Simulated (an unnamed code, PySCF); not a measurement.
Another site gives an ion 58162.78 eV lower (`O[SiH2]Br`) at the level CAM-B3LYP-D3(BJ)/def2-TZVPD (PySCF).

Cartesian coordinates (Å):
SMILES: O[SiH2]C=S
```xyz
8

O     -1.5374    -0.7681     0.1441
Si    -0.4254     0.3423     0.5843
C      1.0900     0.1283    -0.5123
S      1.1473    -1.0044    -1.6534
H     -1.2735    -1.3510    -0.5789
H     -0.0136     0.1581     1.9916
H     -0.9420     1.7153     0.4062
H      1.9548     0.7796    -0.3815
```
Charge 0, spin multiplicity 1.

Calculation: the unnamed code with frozen-core CCSD(T)/def2-TZVPD // CAM-B3LYP-D3(BJ)/def2-TZVPD. The restricted HF reference is unstable towards unrestricted orbitals.

| Property | Result |
|---|---|
| HF energy | -801.61615 Ha |
| MP2 correlation energy | -0.67995 Ha |

### Question
Estimate the CCSD correlation energy, the (T) correction, the total energy and the T1 diagnostic.

### Answer

```yaml
CCSD correlation energy: -0.71939 Ha
"(T) correction": -0.03251 Ha
CCSD(T) total energy: -802.36805 Ha
T1 diagnostic: 0.015
```
